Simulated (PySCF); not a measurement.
Run record: excited-state job, `FB(F)CCB(Cl)Cl`.

Method: TDDFT wB97X-D/def2-SVPD, vertical, gas phase, core orbitals frozen in the response (PySCF 2.14.0, density-fitted response routines). Geometry: GFN2-xTB. The command runs a driver script over a list of jobs; the input below is this job's line of settings and its coordinates in Å.

Command:
```bash
OMP_NUM_THREADS=1 python probes_run.py task.json out
```

Input:
```
{"job": {"kind": "uv", "xc": "wB97X-D", "basis": "def2-SVPD", "nstates": 8, "ntriplets": 3}, "charge": 0, "multiplicity": 1}
F     -1.838118     1.775239    -0.689708
B     -1.370193     0.606822    -0.282324
F     -1.914817    -0.435869    -0.897871
C     -0.539178     0.437769     1.064946
C      0.561974    -0.635452     0.939646
B      1.440025    -0.427698    -0.364872
Cl     0.758381     0.553470    -1.616591
Cl     2.971000    -1.139323    -0.596130
H     -0.088243     1.389412     1.347406
H     -1.214680     0.158184     1.875865
H      0.075131    -1.614216     0.870932
H      1.159915    -0.669023     1.852114
```

Output:
```
coarse grid: 12248 points
cycle   1  E = -1247.7705793690  dE =  1.188e+00  |g| = 6.980e-01  |ddm| = 4.907e+00
cycle   2  E = -1247.7842945257  dE = -1.372e-02  |g| = 7.439e-01  |ddm| = 1.627e+00
cycle   3  E = -1247.8763922407  dE = -9.210e-02  |g| = 5.031e-02  |ddm| = 6.801e-01
cycle   4  E = -1247.8769638953  dE = -5.717e-04  |g| = 2.504e-02  |ddm| = 1.158e-01
cycle   5  E = -1247.8771283147  dE = -1.644e-04  |g| = 5.003e-03  |ddm| = 4.300e-02
cycle   6  E = -1247.8771356960  dE = -7.381e-06  |g| = 1.131e-03  |ddm| = 1.185e-02
final grid: 113024 points
cycle   7  E = -1248.0208251275  dE = -1.368e-04  |g| = 6.860e-03  |ddm| = 1.665e-01
cycle   8  E = -1248.0208292198  dE = -4.092e-06  |g| = 6.334e-03  |ddm| = 2.839e-02
cycle   9  E = -1248.0208364886  dE = -7.269e-06  |g| = 7.153e-04  |ddm| = 6.113e-03
cycle  10  E = -1248.0208366071  dE = -1.185e-07  |g| = 3.580e-04  |ddm| = 2.554e-03
cycle  11  E = -1248.0208366371  dE = -3.000e-08  |g| = 6.283e-05  |ddm| = 7.997e-04
cycle  12  E = -1248.0208366383  dE = -1.178e-09  |g| = 1.806e-05  |ddm| = 1.495e-04
cycle  13  E = -1248.0208366384  dE = -1.307e-10  |g| = 6.016e-06  |ddm| = 5.844e-05
converged SCF energy = -1248.0208366384

Static polarisability (au): isotropic 75.047, principal 60.340 74.831 89.970

Singlet excitations
state   eV       nm        f      main configurations
  1   6.1069    203.0   0.00052   H->L 0.88, H-1->L 0.09
  2   6.6024    187.8   0.00068   H-1->L 0.56, H-2->L 0.38
  3   7.2789    170.3   0.00825   H-2->L 0.59, H-1->L 0.32
  4   7.5075    165.1   0.16471   H-3->L 0.94
  5   7.9788    155.4   0.05129   H-4->L 0.89
  6   8.2447    150.4   0.00675   H-5->L 0.83
  7   8.5331    145.3   0.03509   H->L+1 0.82
  8   8.6957    142.6   0.00826   H-6->L 0.53, H-1->L+3 0.10

Triplet excitations (Tamm-Dancoff, eV): 5.7451 6.4082 6.5515
```

The SCF starts on a coarse grid where the log names one; the energy can jump when the final grid takes over, and dE then counts from the start density on the new grid. H and L stand for HOMO and LUMO; the number after each pair is its weight.

Problem. Give the mean polarisability as a volume in Å³, and the ratio of the largest to the smallest principal value.

Solution. 75.047 au × 0.148185 = 11.12 Å³; 89.970/60.340 = 1.49.

Summary of the converged run: HOMO -11.08 eV, LUMO 0.21 eV; lowest singlet 6.11 eV; lowest triplet 5.75 eV (Tamm–Dancoff); mean polarisability 75.0 au.

Problem. Estimate the wall time. Hardware: one thread, Intel Xeon at 2.50 GHz (x86_64), on a shared host. And the peak memory of the process?

Solution. About 1.8 min, with 0.89 GiB resident at the peak, the Python interpreter and its libraries included.

One conformer stands for the species.
Labels such as C1 count atoms from 1, the log's own numbers from 0.

The pairwise dispersion term of wB97X-D wasn't added to the energies; at a given geometry it leaves orbitals and properties as they are.
